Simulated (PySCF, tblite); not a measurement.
Isomers of C5H9Cl3Si2, one GFN2-xTB conformer each. Single-point energies are computed at PBE0/pcSseg-1 (PySCF, gas phase, no added dispersion term), electronic only.

```json
{"SMILES": "ClC(Cl)[Si@@H](Cl)[SiH]1CC=CC1", "GFN2-xTB relative energy (kcal/mol)": "0.0"}
{"SMILES": "CC#C[SiH2][Si@@H](CCl)C(Cl)Cl", "GFN2-xTB relative energy (kcal/mol)": "51.9"}
```

Conformers: `[Cl:1][CH:2]([Cl:3])[Si@@H:4]([Cl:5])[SiH:6]1[CH2:7][CH:8]=[CH:9][CH2:10]1` with Cl1–C2–Si4–Cl5 68°, C2–Si4–Si6–C7 -177°; `[CH3:1][C:2]#[C:3][SiH2:4][Si@@H:5]([CH2:6][Cl:7])[CH:8]([Cl:9])[Cl:10]` with C3–Si4–Si5–C6 -165°, Si4–Si5–C6–Cl7 -60°, Si4–Si5–C8–Cl9 -177°.

Q: What does PBE0/pcSseg-1 give for the same structures?

A: 
| SMILES | PBE0/pcSseg-1 E (Eh) | PBE0/pcSseg-1 (kcal/mol) | GFN2-xTB (kcal/mol) | point group |
| --- | --- | --- | --- | --- |
| ClC(Cl)[Si@@H](Cl)[SiH]1CC=CC1 | -2154.53895 | 0.0 | 0.0 | C1 |
| CC#C[SiH2][Si@@H](CCl)C(Cl)Cl | -2154.44773 | 57.2 | 51.9 | C1 |

Both levels put the same isomer lowest. As drawn, the lower has a C=C bond outside aromatic rings, which the higher lacks; the higher has a C≡C bond, which the lower lacks.

Q: Which frontier levels, dipoles and rotational constants go with these structures?

A: 
```
                        SMILES  HOMO (eV, PBE0/pcSseg-1)  LUMO (eV)  dipole (D)        A, B, C (MHz)
ClC(Cl)[Si@@H](Cl)[SiH]1CC=CC1                     -7.31      -0.88        2.38  940.8, 398.7, 297.0
 CC#C[SiH2][Si@@H](CCl)C(Cl)Cl                     -7.77      -0.80        3.12  613.2, 402.2, 283.4
```

Q: What happens when harmonic zero-point energies from GFN2-xTB frequencies are added?

A: 
```json
{"SMILES": "ClC(Cl)[Si@@H](Cl)[SiH]1CC=CC1", "ZPE (kcal/mol)": "77.3", "electronic (kcal/mol)": "0.0", "with ZPE (kcal/mol)": "0.0"}
{"SMILES": "CC#C[SiH2][Si@@H](CCl)C(Cl)Cl", "ZPE (kcal/mol)": "73.4", "electronic (kcal/mol)": "57.2", "with ZPE (kcal/mol)": "53.3"}
```

The zero-point energies span 3.9 kcal/mol. The order is unchanged.

Wall time of the runs with 19 atoms in the input: PBE0/pcSseg-1 NMR shielding in PySCF (2 runs), 72 s to 2.5 min each. They ran on one thread of Arm Neoverse N1 or Arm Neoverse V1. The times give a sense of scale. The hosts were shared, so the times are rough.
